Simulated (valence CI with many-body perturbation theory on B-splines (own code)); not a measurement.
# Pa50+: E2, M1 decay

Computed by configuration interaction combined with many-body perturbation theory (CI+MBPT): five valence electrons over a frozen Dirac-Fock core [Kr], a basis of 7 s, 7 p, 8 d, 6 f, 4 g, 1 h functions for each j, with the one-electron correlation potential Σ1, the two-electron term Σ2, the three-electron term Σ3, Breit, model QED; selected CI, second order for the rest (own B-spline code, finite nucleus).

The last digits are not significant, and no measured levels were compared; by estimate large intervals hold to a few tenths of a per cent, small ones and those within an open d or f shell to about a per cent. The list stops below the first excitations out of the core. Only levels of the ground parity were solved; by the run's estimate the other parity begins above the list, which can be wrong where configurations are misplaced.

Lines 51 to 100 of 120 in falling wavelength, among levels below 1455800 cm⁻¹, chosen from the decays that carry over 1 % of a level's rate. Wavelengths and rates use the calculated energies. Electric multipoles are in the length gauge, E1 and E2 with the static RPA response of the core. S is in atomic units (e²a₀⁴ for E2 and M2, e²a₀⁶ for E3), for M1 in squared Bohr magnetons. Weak lines are less certain than strong ones. Lines between different terms over intervals too small for the method are left out, as are lines whose strength nearly cancels. The highest levels of a list are the least certain.

Levels are named by their leading jj configuration (3d3/2^4 stands for four electrons in 3d with j = 3/2), which in mixed levels can hold well under half, so a name can repeat and another be missing. Letters in brackets count levels of one name in rising energy.

```csv
λ vac (nm),Upper,Lower,Type,A (s⁻¹),S (a.u.)
23.25,(4d3/2^2 4d5/2^3) J=3/2 [b],(4d3/2^3 4d5/2^2) J=1/2,M1,1.06e+05,1.97e-01
23.24,(4d3/2 4d5/2^4) J=7/2 [a],(4d3/2^2 4d5/2^3) J=5/2 [b],M1,5.23e+05,1.95e+00
23.22,(4d3/2 4d5/2^4) J=5/2 [a],(4d3/2^2 4d5/2^3) J=7/2 [a],M1,7.69e+05,2.14e+00
23.17,(4d3/2 4d5/2^4) J=9/2,(4d3/2^2 4d5/2^3) J=7/2 [b],M1,3.12e+05,1.44e+00
23.10,(4d3/2^2 4d5/2^3) J=13/2,(4d3/2^3 4d5/2^2) J=11/2,M1,2.47e+05,1.58e+00
23.07,(4d3/2^2 4d5/2^3) J=1/2 [a],(4d3/2^3 4d5/2^2) J=3/2 [a],M1,1.57e+06,1.43e+00
23.02,(4d3/2^3 4d5/2^2) J=3/2 [a],(4d3/2^4 4d5/2) J=5/2,M1,1.61e+06,2.92e+00
22.72,(4d3/2 4d5/2^4) J=9/2,(4d3/2^2 4d5/2^3) J=9/2 [b],M1,9.83e+05,4.28e+00
22.70,(4d3/2 4d5/2^4) J=3/2,(4d3/2^2 4d5/2^3) J=5/2 [b],M1,4.54e+05,7.88e-01
22.69,(4d3/2^2 4d5/2^3) J=7/2 [b],(4d3/2^3 4d5/2^2) J=5/2 [b],M1,3.32e+04,1.15e-01
22.62,(4d3/2^2 4d5/2^3) J=3/2 [a],(4d3/2^3 4d5/2^2) J=3/2 [a],M1,1.48e+06,2.54e+00
22.56,(4d3/2 4d5/2^4) J=5/2 [b],(4d3/2^2 4d5/2^3) J=3/2 [b],M1,5.39e+05,1.38e+00
22.54,(4d3/2 4d5/2^4) J=5/2 [b],(4d3/2^2 4d5/2^3) J=5/2 [c],M1,1.11e+05,2.83e-01
22.53,(4d3/2 4d5/2^4) J=3/2,(4d3/2^2 4d5/2^3) J=3/2 [a],M1,1.64e+06,2.78e+00
22.45,(4d3/2^2 4d5/2^3) J=5/2 [b],(4d3/2^3 4d5/2^2) J=3/2 [a],M1,2.47e+05,6.21e-01
22.38,(4d3/2^2 4d5/2^3) J=5/2 [c],(4d3/2^3 4d5/2^2) J=5/2 [b],M1,5.90e+04,1.47e-01
22.36,(4d3/2^2 4d5/2^3) J=3/2 [b],(4d3/2^3 4d5/2^2) J=5/2 [b],M1,4.65e+05,7.71e-01
22.33,(4d3/2^2 4d5/2^3) J=9/2 [b],(4d3/2^3 4d5/2^2) J=9/2,M1,1.11e+06,4.58e+00
22.19,(4d3/2 4d5/2^4) J=11/2,(4d3/2^2 4d5/2^3) J=13/2,M1,3.53e+05,1.72e+00
22.10,(4d3/2 4d5/2^4) J=3/2,(4d3/2^2 4d5/2^3) J=1/2 [a],M1,1.14e+06,1.83e+00
22.10,(4d3/2^2 4d5/2^3) J=5/2 [b],(4d3/2^3 4d5/2^2) J=7/2 [a],M1,5.85e+05,1.40e+00
21.92,(4d3/2^2 4d5/2^3) J=7/2 [b],(4d3/2^3 4d5/2^2) J=9/2,M1,3.38e+05,1.06e+00
21.91,(4d3/2^2 4d5/2^3) J=1/2 [b],(4d3/2^3 4d5/2^2) J=1/2,M1,7.27e+05,5.67e-01
21.84,(4d3/2^3 4d5/2^2) J=9/2,(4d3/2^4 4d5/2) J=5/2,E2,6.66e+02,2.96e-03
21.80,(4d3/2 4d5/2^4) J=7/2 [a],(4d3/2^2 4d5/2^3) J=9/2 [a],M1,1.06e+06,3.26e+00
21.73,(4d3/2^2 4d5/2^3) J=7/2 [a],(4d3/2^3 4d5/2^2) J=5/2 [a],M1,4.63e+05,1.41e+00
21.72,(4d3/2^2 4d5/2^3) J=7/2 [c],(4d3/2^3 4d5/2^2) J=7/2 [b],M1,4.20e+05,1.28e+00
21.36,(4d3/2^2 4d5/2^3) J=9/2 [b],(4d3/2^3 4d5/2^2) J=11/2,M1,3.64e+05,1.31e+00
21.32,(4d3/2 4d5/2^4) J=5/2 [a],(4d3/2^2 4d5/2^3) J=5/2 [a],M1,3.56e+06,7.67e+00
21.30,(4d3/2 4d5/2^4) J=11/2,(4d3/2^2 4d5/2^3) J=9/2 [a],M1,4.52e+05,1.94e+00
21.24,(4d3/2 4d5/2^4) J=7/2 [a],(4d3/2^2 4d5/2^3) J=7/2 [a],M1,9.01e+05,2.56e+00
21.13,(4d3/2^3 4d5/2^2) J=5/2 [b],(4d3/2^4 4d5/2) J=5/2,M1,1.86e+04,3.90e-02
21.13,(4d3/2^3 4d5/2^2) J=5/2 [b],(4d3/2^4 4d5/2) J=5/2,E2,2.93e+03,6.61e-03
21.02,(4d3/2 4d5/2^4) J=11/2,(4d3/2^2 4d5/2^3) J=11/2,M1,1.44e+06,5.96e+00
20.97,(4d3/2^2 4d5/2^3) J=3/2 [c],(4d3/2^3 4d5/2^2) J=3/2 [b],M1,2.75e+05,3.77e-01
20.95,(4d3/2^2 4d5/2^3) J=7/2 [c],(4d3/2^3 4d5/2^2) J=5/2 [b],M1,1.86e+05,5.07e-01
20.91,(4d3/2^2 4d5/2^3) J=9/2 [b],(4d3/2^3 4d5/2^2) J=7/2 [a],M1,2.93e+05,9.93e-01
20.67,(4d3/2 4d5/2^4) J=5/2 [b],(4d3/2^2 4d5/2^3) J=5/2 [b],M1,7.36e+05,1.44e+00
20.59,(4d3/2^2 4d5/2^3) J=5/2 [c],(4d3/2^3 4d5/2^2) J=3/2 [a],M1,3.16e+05,6.13e-01
20.57,(4d3/2^2 4d5/2^3) J=3/2 [b],(4d3/2^3 4d5/2^2) J=3/2 [a],M1,1.96e+05,2.53e-01
20.54,(4d3/2^2 4d5/2^3) J=7/2 [b],(4d3/2^3 4d5/2^2) J=7/2 [a],M1,2.40e+04,6.18e-02
20.53,(4d3/2 4d5/2^4) J=5/2 [b],(4d3/2^2 4d5/2^3) J=3/2 [a],M1,2.55e+05,4.90e-01
20.40,(4d3/2^3 4d5/2^2) J=7/2 [b],(4d3/2^4 4d5/2) J=5/2,M1,3.38e+04,8.51e-02
20.39,(4d3/2^3 4d5/2^2) J=1/2,(4d3/2^4 4d5/2) J=5/2,E2,2.14e+03,1.35e-03
20.30,(4d3/2^2 4d5/2^3) J=7/2 [c],(4d3/2^3 4d5/2^2) J=9/2,M1,4.10e+05,1.02e+00
20.29,(4d3/2^2 4d5/2^3) J=5/2 [c],(4d3/2^3 4d5/2^2) J=7/2 [a],M1,6.57e+05,1.22e+00
20.23,(4d3/2 4d5/2^4) J=9/2,(4d3/2^2 4d5/2^3) J=9/2 [a],M1,3.13e+04,9.59e-02
20.17,(4d3/2^2 4d5/2^3) J=9/2 [c],(4d3/2^3 4d5/2^2) J=7/2 [b],M1,4.42e+05,1.35e+00
20.12,(4d3/2^2 4d5/2^3) J=5/2 [d],(4d3/2^3 4d5/2^2) J=3/2 [b],M1,4.33e+05,7.84e-01
20.10,(4d3/2^2 4d5/2^3) J=3/2 [a],(4d3/2^3 4d5/2^2) J=5/2 [a],M1,8.12e+05,9.77e-01
```

Cost: the run behind this took 3.8 min (wall time) on one thread of Arm Neoverse V1. The host was shared, so the time is rough.
